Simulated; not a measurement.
Species: At78+. Configuration: [He] 2s2 2p3 (the NIST ground configuration). Method: Dirac Kohn-Sham, BLYP, spin-unpolarised, spherical densities, finite nucleus; open shells fill j = l - 1/2 first; Fermi nuclear charge, rms radius 5.5391 fm; computed with a radial shooting solver on a logarithmic mesh with Libxc functionals.

Radial electron density D(r) = 4 pi r^2 rho(r):

| r (bohr) | D(r) (e/bohr) |
|---|---|
| 0.001373 | 22.71 |
| 0.001663 | 29.24 |
| 0.001999 | 36.87 |
| 0.002403 | 45.95 |
| 0.002911 | 56.95 |
| 0.0035 | 68.76 |
| 0.004207 | 81.35 |
| 0.005097 | 94.47 |
| 0.006127 | 105.8 |
| 0.007364 | 114.6 |
| 0.008923 | 119.2 |
| 0.01073 | 118.2 |
| 0.013 | 111.2 |
| 0.01562 | 100.1 |
| 0.01878 | 87.67 |
| 0.02275 | 77.47 |
| 0.02735 | 73.71 |
| 0.03287 | 76.29 |
| 0.03983 | 81.85 |
| 0.04788 | 83.25 |
| 0.05755 | 75.32 |
| 0.06973 | 56.85 |
| 0.08382 | 35.16 |
| 0.1016 | 16.34 |
| 0.1221 | 5.796 |
| 0.1467 | 1.446 |
| 0.1778 | 0.2176 |
| 0.2137 | 0.02141 |

D(r) has 2 maxima, at r = 0.00951, 0.0453 bohr, and minima at 0.0276 bohr, inside which lie 2.40 electrons.

Timing: the run behind this took 0.04 s (wall time) on one thread (processor not recorded).
